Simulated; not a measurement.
Species: At82+. Configuration: [He] 2s1. Method: non-relativistic Kohn-Sham, TPSS, spin-polarised, spherical densities, point nucleus; open shells are filled with parallel spins first (spin-orbit coupling, left out, can overturn this in heavy ions); meta-GGA in the generalised Kohn-Sham scheme; relativity is left out, which matters for an element this heavy; computed with a radial shooting solver on a logarithmic mesh with Libxc functionals.

Normalised radial functions P(r) = r R(r), r in bohr:

r          1s up    2s up
0.001395  1.9338   0.6734
0.001731  2.3324   0.8115
0.002148  2.7939   0.9705
0.002666  3.3182   1.1498
0.003309  3.8994   1.3459
0.004107  4.5225   1.5513
0.005097  5.1603   1.7524
0.006275  5.7486   1.9219
0.007788  6.2751   2.0422
0.009666  6.6415   2.0638
0.012     6.7652   1.9345
0.01489   6.5717   1.5986
0.01848   6.0186   1.0094
0.02293   5.1238   0.1509
0.02824   4.0292  -0.8905
0.03505   2.8135  -2.0732
0.04349   1.7115  -3.1482
0.05398   0.8775  -3.8508
0.067     0.3644  -3.9616
0.08315   0.1162  -3.4340
0.1032    0.0267  -2.4631
0.1271    0.0044  -1.4542
0.1577    0.0004  -0.6509
0.1957    0.0000  -0.2120
0.2429    0.0000  -0.0468
0.3015    0.0000  -0.0064
0.3741    0.0000  -0.0005
0.4643    0.0000  0.0000

1s up: eigenvalue -95909 eV, 0 radial nodes, <r> = 0.0177 bohr, 90 % of the charge inside 0.0315 bohr. 2s up: eigenvalue -23542 eV, 1 radial node at r = 0.0237 bohr, <r> = 0.0716 bohr, 90 % of the charge inside 0.109 bohr.

Empty levels of this run are not shown, since the potential may be unsettled where no density lies.

Time and hardware: the calculation behind this took 0.08 s of wall time on one thread (processor not recorded).
